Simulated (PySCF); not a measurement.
**Correlation energy of Ta⁻ (tantalum, charge -1)**

[Xe] 4f14 5d4 6s2, high-spin 5D determinant. Computed with PySCF 2.14 in aug-cc-pwCVDZ-PP with ECP60MDF, with a scalar-relativistic core potential. Frozen: 5s2 5p6; 6 electrons correlated.

```tsv
level	correlation energy (mhartree)
CCSD	-102.66
(T)	-7.07
CCSD(T)	-109.73
```

Diagnostics: T1 = 0.13, D1 = 0.4190, largest double amplitude 0.081.

Is a single reference adequate?

Not fully. Spin-orbit coupling, absent here, splits the open shell strongly. T1 exceeds 0.03, a sign that the reference determinant is poor.
